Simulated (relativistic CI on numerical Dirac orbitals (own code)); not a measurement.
**Calculated levels, Ba X**

These numbers are calculated, not measured: Dirac-Coulomb-Breit CI, separate exchange-only KLI orbitals for each configuration, model QED (radiative potential, 1s self-energy scaled to tabulated hydrogen-like ionisation energies), valence Slater integrals scaled by 0.9, P86 correlation estimate, and configurations built on the next ion tied to the tabulated ionisation energy (semi-empirical) (own radial code, finite nucleus).

CI space (outside the closed core [Kr]): 4d10 5s, 4d10 5p, 4d10 5d, 4d10 6s, 4d10 4f, 4d10 5f, 4d10 5g, 4d9 5s 4f, 4d9 5s2, 4d10 6p, 4d8 5s 5p2, 4d9 5p2, 4d10 6d, 4d9 4f 5p, 4d8 5s 4f2, 4d9 5s 5p, 4d10 7s, 4d9 4f2, 4d10 7p, 4d10 6f, 4d9 5p 5d, 4d10 7d, 4d8 5s 5d2, 4d9 4f 5d. Levels of other configurations are missing.

```
No.  Configuration  Term     J  E (cm⁻¹)    %  Landé g  Lifetime (s)
 41     4d9 5s 5p‡   2F°   7/2    816703   61    1.189      2.56e-09
 42     4d9 5s 4f‡   2P°   1/2    817238   93    0.664      1.35e-09
 43     4d9 5s 5p‡   4D°   3/2    817973   50    1.163      1.62e-10
 44     4d9 5s 5p‡   2D°   5/2    821517   43    1.240      7.16e-09
 45     4d9 5s 4f‡   4H°  13/2    823691  100    1.230              
 46     4d9 5s 4f‡   2P°   3/2    823954   84    1.288      2.34e-09
 47     4d9 5s 4f‡   4H°  11/2    826568   87    1.129      5.80e-06
 48     4d9 5s 4f‡   4H°   9/2    830111   73    0.957      2.45e-06
 49     4d9 5s 5p‡   2P°   3/2    834431   90    1.300      1.04e-11
 50     4d9 5s 5p‡   2F°   7/2    834787   94    1.150      6.71e-11
 51     4d9 5s 4f‡   2H°  11/2    835436   98    1.092      1.25e-06
 52     4d9 5s 4f‡   4F°   7/2    837167   46    1.258      3.05e-07
 53     4d9 5s 4f‡   4F°   5/2    837413   45    1.175      1.90e-07
 54     4d9 5s 4f‡   4H°   7/2    838050   78    0.764      1.62e-06
 55     4d9 5s 4f‡   4F°   3/2    838201   44    0.719      1.54e-08
 56     4d9 5s 4f‡   4F°   9/2    839719   88    1.309      1.58e-05
 57     4d9 5s 5p‡   2D°   5/2    841754   71    1.128      6.28e-11
 58     4d9 5s 4f‡   2H°   9/2    843775   58    0.990      7.76e-07
 59     4d9 5s 4f‡   4D°   1/2    845138   95    0.045      3.18e-10
 60     4d9 5s 4f‡   2D°   5/2    845560   49    1.046      8.60e-10
 61     4d9 5s 4f‡   4D°   7/2    846088   31    1.233      2.10e-08
 62     4d9 5s 4f‡   4G°  11/2    847256   60    1.201      2.54e-06
 63     4d9 5s 4f‡   4D°   3/2    847823   65    1.084      5.24e-10
 64     4d9 5s 4f‡   4D°   5/2    849968   51    1.236      3.97e-08
 65     4d9 5s 4f‡   2H°   9/2    851568   65    0.982      3.14e-06
 66     4d9 5s 4f‡   2F°   7/2    853132   60    1.141      8.56e-09
 67        4d10 7d    2D   3/2    853155  100    0.799      1.43e-10
 68     4d9 5s 5p‡   2P°   1/2    853474   94    0.634      1.69e-11
 69        4d10 7d    2D   5/2    854381  100    1.200      1.53e-10
 70     4d9 5s 4f‡   2D°   5/2    855216   70    1.093      8.95e-09
 71     4d9 5s 4f‡   2D°   3/2    855408   76    0.778      1.24e-09
 72     4d9 5s 5p‡   2F°   5/2    856946   75    0.934      6.54e-11
 73     4d9 5s 4f‡   4G°   9/2    857023   39    1.077      1.88e-06
 74     4d9 5s 4f‡   2G°   7/2    857200   48    0.917      1.99e-07
 75     4d9 5s 4f‡   2H°  11/2    860106   51    1.164      1.29e-06
 76     4d9 5s 4f‡   2D°   3/2    860301   57    0.689      1.16e-09
 77     4d9 5s 4f‡   2F°   5/2    861982   27    0.908      7.29e-09
 78     4d9 5s 5p‡   2D°   3/2    863629   88    0.826      5.84e-11
 79     4d9 5s 4f‡   2G°   9/2    864841   54    1.061      4.64e-06
 80     4d9 5s 4f‡   4G°   7/2    868259   44    0.999      2.28e-07
 81     4d9 5s 4f‡   4G°   5/2    868819   42    0.795      9.45e-09
 82     4d9 5s 4f‡   2G°   9/2    872775   73    1.133      5.60e-07
 83     4d9 5s 4f‡   2G°   7/2    875814   64    0.981      2.15e-07
 84     4d9 5s 4f‡   2F°   5/2    882074   84    0.858      1.13e-08
 85     4d9 5s 4f‡   2F°   7/2    882840   70    1.082      3.39e-08
```

Energies count from the lowest computed level; ° marks odd parity; lifetimes are radiative, by E1, M1, E2, M2, E3 decay to levels of this space only. ‡ marks configurations that were not tied to measured data.

The mean weight of the leading LS term, summed over parents, in these 45 levels is 67 %, and that of the leading jj configuration (from the same eigenvectors) 69 %.

Configurations that consist of the next ion and one excited electron were tied to the tabulated ionisation energy; Rydberg ones are usually within 1,000 to 3,000 cm⁻¹ and the lowest ones within about 6,000 (9,000 in d shells), while levels on excited terms of the next ion carry the error of that term, and the other configurations can be misplaced by 10,000 cm⁻¹ or more. Rates follow the energies as ν³ (E1, M1) or ν⁵ (E2), so rates, branching and lifetimes can be off by large factors. Levels and lines within the n = 5 or 6 shells can be off by up to 10 % or somewhat more, and those that change n by about 2 %, since core polarisation is missing. Levels that differ in their count of f electrons can be misplaced by several ten thousand cm⁻¹, since the correlation energy of f electrons is missing or only estimated; rates across such gaps can be off by orders of magnitude.

LS names give the leading component of a level, which can be under half, so a name can repeat, a term be missing and a line seem to break the LS rules.

Run time: the calculation behind this took 4.8 s of wall time on one thread (processor not recorded).
